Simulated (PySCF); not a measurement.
Radial density of Rn⁺ (radon, charge +1)

r2SCAN, [Xe] 4f14 5d10 6s1 6p6, 2S determinant (an excited configuration). All numbers are calculated (PySCF 2.14, scalar relativity by spin-free X2C-1e, in x2c-QZVPPall).

```tsv
r (bohr)	4πr²ρ (e/bohr)	4πr²(ρα − ρβ)
0.0171	107.8	0.0018
0.0288	129.5	0.0178
0.0484	164.9	0.0197
0.0814	128.9	-0.0004
0.137	155.3	0.0415
0.230	90.81	0.0483
0.388	96.85	-0.0070
0.652	34.07	0.2226
1.10	17.82	0.1409
1.84	5.678	0.8292
3.10	1.516	0.0342
5.22	0.04509	-0.0054
```

Densities and radii are taken from the X2C orbitals without a picture-change correction, which distorts them close to the nucleus.

Spin-orbit coupling, which splits the p, d and f shells strongly at this Z, is absent.

Question: Where is the radial spin density 4πr²(ρα − ρβ) most negative, and why is it negative at all?

Answer: Around r = 0.388 bohr, down to -0.0070 e/bohr: exchange with the open shell polarises the paired shells in an unrestricted calculation.
